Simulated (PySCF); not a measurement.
Steps of a relaxation of [Nd(NC)2]+

[Nd(NC)2]+ (singlet in the valence; each metal's 4f electrons, 3 of them, lie in its core potential, out of spins and levels). PySCF 2.14.0, RKS PBE0, Nd lcecp-1-SVP with ECP49, N def2-SVP, C def2-SVP; non-relativistic Hamiltonian with scalar-relativistic core potentials where named; density fitting; no spin-orbit coupling. Origin of the start: template. Columns: position (Å) and force (eV/Å). Energies are counted from the last step; some of the 15 steps are shown. Forces carry noise of the integration grid, about 0.01 to 0.03 eV/Å.

Run from Python with OMP_NUM_THREADS=2. Where DIIS fails, smearing, a level shift and second-order steps follow.
It took 32 s on 2 threads of Arm Neoverse V2, on a shared host, from the converged density of the start.

```xyz
5
step 0  E = 0.866 eV
Nd    0.0000    0.0000   -0.3228     0.00    0.00    2.05
N     2.1922    0.0000    0.6583    -4.01    0.00   -1.67
C     3.2693    0.0000    1.1403     1.45    0.00    0.64
N    -2.1922    0.0000    0.6583     4.01    0.00   -1.67
C    -3.2693    0.0000    1.1403    -1.45    0.00    0.64
```

```xyz
5
step 5  E = 0.014 eV
Nd    0.0000    0.0000   -0.5263     0.00    0.00    0.27
N     1.8180    0.0000    0.6692    -0.35    0.00   -0.23
C     2.8739    0.0000    1.2312     0.11    0.00    0.10
N    -1.8180    0.0000    0.6692     0.35    0.00   -0.23
C    -2.8739    0.0000    1.2312    -0.11    0.00    0.10
```

```xyz
5
step 9  E = 0.003 eV
Nd    0.0000    0.0000   -0.5981     0.00    0.00   -0.02
N     1.7630    0.0000    0.6427     0.29    0.00    0.14
C     2.7718    0.0000    1.2937    -0.24    0.00   -0.13
N    -1.7630    0.0000    0.6427    -0.29    0.00    0.14
C    -2.7718    0.0000    1.2937     0.24    0.00   -0.13
```

Q: Where does the relaxation end?

A: It converges at step 14 in C2v:
```xyz
5
step 14  E = 0
Nd    0.0000    0.0000   -0.6254
N     1.7674    0.0000    0.6137
C     2.7228    0.0000    1.3363
N    -1.7674    0.0000    0.6137
C    -2.7228    0.0000    1.3363
```

Q: How did the contacts change?

A: 
| contact | start (Å) | end (Å) |
| --- | --- | --- |
| Nd1–N2 (NC) | 2.402 | 2.158 |
| Nd1–N4 (NC) | 2.402 | 2.158 |


An lcecp potential fixes the number of 4f electrons, so in runs with it no electron can move into or out of that shell.
